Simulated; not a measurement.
All-electron atom: Bi XV in [Xe] 4f14 5d1. Calculated with a radial shooting solver on a logarithmic mesh with Libxc functionals: Dirac Kohn-Sham, exchange-only PBE, spin-unpolarised, spherical densities, finite nucleus; open shells fill j = l - 1/2 first; Fermi nuclear charge, rms radius 5.5211 fm.

Spin-orbit splittings of the eigenvalues, e(l+1/2) - e(l-1/2), with zeta = 2 splitting/(2l+1) and mean radii in bohr:

shell  occ.  splitting (eV)  zeta (eV)  <r> j=l-1/2  <r> j=l+1/2
2p        6            2320       1546      0.05388      0.06292
3p        6           519.8      346.5       0.1615       0.1779
3d       10           110.3      44.12       0.1544       0.1594
4p        6           128.6      85.76       0.3770       0.4113
4d       10           24.12      9.649       0.4142       0.4250
4f       14           5.633      1.609       0.4310       0.4366
5p        6           29.40      19.60       0.8323       0.8970
5d        1           4.865      1.946       0.9940        1.013

The run behind this took 0.14 s of wall time on one thread (processor not recorded).
